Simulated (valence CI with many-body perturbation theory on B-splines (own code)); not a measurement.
**Ds CV: E2, M1, M2 decay**

Level of theory: relativistic CI+MBPT: four valence electrons over a frozen Dirac-Fock core [He], radial functions for each j: 11 s, 11 p, 10 d, 8 f, 5 g, 2 h, with the one-electron correlation potential Σ1, the two-electron term Σ2, the three-electron term Σ3, Breit, model QED; selected CI, second order for the rest, scaled by the run's own slope (own B-spline code, finite nucleus).

The last digits are not significant, and no measured levels were compared; by estimate large intervals hold to a few tenths of a per cent, small ones and those within an open d or f shell to about a per cent. Among the levels kept, up to 1600 cm⁻¹ of a level comes from second order outside the variational space, and about a tenth of that is noise between levels of different J, which matters for small intervals.

Lines 1 to 50 of 70 in falling wavelength, among levels below 3134.7 Ry, chosen from the decays that carry over 1 % of a level's rate. Wavelengths and rates use the calculated energies. Electric multipoles are in the length gauge, E1 and E2 with the static RPA response of the core. Weak lines are less certain than strong ones. Lines between different terms over intervals too small for the method are left out, as are lines whose strength nearly cancels. The highest levels of a list are the least certain.

Levels are named by their leading jj configuration (3d3/2^4 stands for four electrons in 3d with j = 3/2), which in mixed levels can hold well under half, so a name can repeat and another be missing. Letters in brackets count levels of one name in rising energy.

| λ vac (Å) | Upper | Lower | Type | A (s⁻¹) | Branch % |
| --- | --- | --- | --- | --- | --- |
| 1.225 | (2s 2p1/2 2p3/2^2) J=2 [a] | (2s 2p1/2^2 2p3/2) J=2 | M1 | 6.18e+12 | 2.4 |
| 1.223 | (2s^2 2p1/2 2p3/2) J=1 | (2s^2 2p1/2^2) J=0 | M1 | 5.34e+12 | 100.0 |
| 1.222 | (2s^2 2p1/2 2p3/2) J=2 | (2s^2 2p1/2^2) J=0 | E2 | 1.78e+11 | 100.0 |
| 1.211 | (2s^2 2p3/2 3p1/2) J=1 | (2s^2 2p1/2 3p1/2) J=0 | M1 | 2.73e+12 | 2.7 |
| 1.209 | (2s^2 2p3/2^2) J=2 | (2s^2 2p1/2 2p3/2) J=2 | M1 | 4.11e+12 | 22.9 |
| 1.209 | (2s^2 2p3/2^2) J=2 | (2s^2 2p1/2 2p3/2) J=2 | E2 | 3.25e+11 | 1.8 |
| 1.208 | (2s^2 2p3/2^2) J=2 | (2s^2 2p1/2 2p3/2) J=1 | M1 | 4.08e+12 | 22.7 |
| 1.205 | (2s^2 2p3/2 3p3/2) J=1 | (2s^2 2p1/2 3p3/2) J=1 | M1 | 3.45e+12 | 1.8 |
| 1.205 | (2s^2 2p3/2 3p3/2) J=3 | (2s^2 2p1/2 3p3/2) J=2 | M1 | 4.15e+12 | 2.2 |
| 1.199 | (2s^2 2p3/2 3p3/2) J=2 | (2s^2 2p1/2 3p3/2) J=1 | M1 | 2.07e+12 | 1.1 |
| 1.198 | (2s^2 2p3/2 3p3/2) J=2 | (2s^2 2p1/2 3p3/2) J=2 | M1 | 2.08e+12 | 1.1 |
| 1.197 | (2s^2 2p3/2 3p1/2) J=2 | (2s^2 2p1/2 3p1/2) J=1 | M1 | 4.15e+12 | 4.5 |
| 1.197 | (2s^2 2p3/2 3p1/2) J=1 | (2s^2 2p1/2 3p1/2) J=1 | M1 | 1.38e+12 | 1.3 |
| 1.195 | (2s^2 2p3/2^2) J=0 | (2s^2 2p1/2 2p3/2) J=2 | E2 | 4.88e+11 | 2.6 |
| 1.194 | (2s^2 2p3/2^2) J=0 | (2s^2 2p1/2 2p3/2) J=1 | M1 | 8.39e+12 | 45.3 |
| 1.193 | (2s^2 2p3/2 3p3/2) J=0 | (2s^2 2p1/2 3p3/2) J=1 | M1 | 4.18e+12 | 1.9 |
| 1.160 | (2s 2p1/2^2 2p3/2) J=2 | (2s^2 2p1/2^2) J=0 | M2 | 4.63e+10 | 42.2 |
| 1.123 | (2s 2p1/2^2 4d3/2) J=1 | (2s 2p1/2^2 3s) J=1 | E2 | 9.82e+12 | 1.2 |
| 1.111 | (2s 2p1/2^2 4f5/2) J=3 | (2s 2p1/2^2 3p1/2) J=1 | E2 | 1.89e+13 | 1.0 |
| 1.108 | (2s^2 2p1/2 4f5/2) J=3 | (2s^2 2p1/2 3p1/2) J=1 | E2 | 1.90e+13 | 1.0 |
| 0.6612 | (2s 2p1/2^2 3p1/2) J=0 | (2s 2p1/2^2 2p3/2) J=1 | M1 | 4.28e+12 | 10.8 |
| 0.6566 | (2s^2 2p3/2 3p1/2) J=2 | (2s^2 2p3/2^2) J=0 | E2 | 5.12e+12 | 5.5 |
| 0.6566 | (2s^2 2p3/2 3p1/2) J=1 | (2s^2 2p3/2^2) J=0 | M1 | 1.41e+12 | 1.4 |
| 0.6560 | (2s^2 2p1/2 3p1/2) J=1 | (2s^2 2p1/2 2p3/2) J=2 | E2 | 1.33e+13 | 40.4 |
| 0.6560 | (2s^2 2p1/2 3p1/2) J=1 | (2s^2 2p1/2 2p3/2) J=2 | M1 | 3.64e+12 | 11.1 |
| 0.6557 | (2s^2 2p1/2 3p1/2) J=1 | (2s^2 2p1/2 2p3/2) J=1 | E2 | 1.33e+13 | 40.4 |
| 0.6557 | (2s^2 2p1/2 3p1/2) J=1 | (2s^2 2p1/2 2p3/2) J=1 | M1 | 7.32e+11 | 2.2 |
| 0.6556 | (2s 2p1/2^2 3p1/2) J=0 | (2s 2p1/2^2 2p3/2) J=2 | E2 | 2.65e+13 | 66.6 |
| 0.6526 | (2s^2 2p3/2 3p1/2) J=2 | (2s^2 2p3/2^2) J=2 | E2 | 1.85e+13 | 19.8 |
| 0.6526 | (2s^2 2p3/2 3p1/2) J=2 | (2s^2 2p3/2^2) J=2 | M1 | 2.16e+12 | 2.3 |
| 0.6525 | (2s^2 2p3/2 3p1/2) J=1 | (2s^2 2p3/2^2) J=2 | E2 | 1.32e+13 | 13.0 |
| 0.6525 | (2s^2 2p3/2 3p1/2) J=1 | (2s^2 2p3/2^2) J=2 | M1 | 3.59e+12 | 3.5 |
| 0.6520 | (2s^2 2p1/2 3p1/2) J=0 | (2s^2 2p1/2 2p3/2) J=2 | E2 | 2.65e+13 | 37.5 |
| 0.6516 | (2s^2 2p1/2 3p1/2) J=0 | (2s^2 2p1/2 2p3/2) J=1 | M1 | 4.22e+12 | 6.0 |
| 0.5696 | (2s 2p1/2^2 3p3/2) J=2 | (2s 2p1/2^2 2p3/2) J=1 | E2 | 4.75e+12 | 2.6 |
| 0.5657 | (2s^2 2p3/2 3p3/2) J=2 | (2s^2 2p3/2^2) J=0 | E2 | 6.64e+12 | 3.5 |
| 0.5654 | (2s 2p1/2^2 3p3/2) J=2 | (2s 2p1/2^2 2p3/2) J=2 | E2 | 1.15e+13 | 6.4 |
| 0.5650 | (2s^2 2p1/2 3p3/2) J=2 | (2s^2 2p1/2 2p3/2) J=2 | E2 | 1.15e+13 | 7.4 |
| 0.5649 | (2s^2 2p1/2 3p3/2) J=1 | (2s^2 2p1/2 2p3/2) J=2 | E2 | 8.26e+12 | 5.7 |
| 0.5648 | (2s^2 2p1/2 3p3/2) J=2 | (2s^2 2p1/2 2p3/2) J=1 | E2 | 4.98e+12 | 3.2 |
| 0.5647 | (2s^2 2p1/2 3p3/2) J=1 | (2s^2 2p1/2 2p3/2) J=1 | E2 | 8.32e+12 | 5.8 |
| 0.5641 | (2s^2 2p3/2 3p3/2) J=3 | (2s^2 2p3/2^2) J=2 | E2 | 1.33e+13 | 7.1 |
| 0.5640 | (2s^2 2p3/2 3p3/2) J=1 | (2s^2 2p3/2^2) J=2 | E2 | 1.33e+13 | 7.0 |
| 0.5613 | (2s^2 2p3/2 3p3/2) J=0 | (2s^2 2p3/2^2) J=2 | E2 | 3.35e+13 | 15.2 |
| 0.4169 | (2s 2p1/2^2 4p3/2) J=2 | (2s 2p1/2^2 2p3/2) J=2 | E2 | 4.58e+12 | 1.9 |
| 0.4166 | (2s^2 2p1/2 4p3/2) J=1 | (2s^2 2p1/2 2p3/2) J=2 | E2 | 3.29e+12 | 1.4 |
| 0.4166 | (2s^2 2p1/2 4p3/2) J=2 | (2s^2 2p1/2 2p3/2) J=2 | E2 | 4.55e+12 | 1.9 |
| 0.4165 | (2s^2 2p1/2 4p3/2) J=1 | (2s^2 2p1/2 2p3/2) J=1 | E2 | 3.21e+12 | 1.4 |
| 0.4130 | (2s 2p1/2^2 4f7/2) J=3 | (2s 2p1/2^2 2p3/2) J=1 | E2 | 6.10e+13 | 3.5 |
| 0.4108 | (2s 2p1/2^2 4f7/2) J=4 | (2s 2p1/2^2 2p3/2) J=2 | E2 | 7.38e+13 | 4.2 |

Timing: the run behind this took 2 min of wall time on one thread of Arm Neoverse V2. The host was shared with other jobs, which can slow a run.
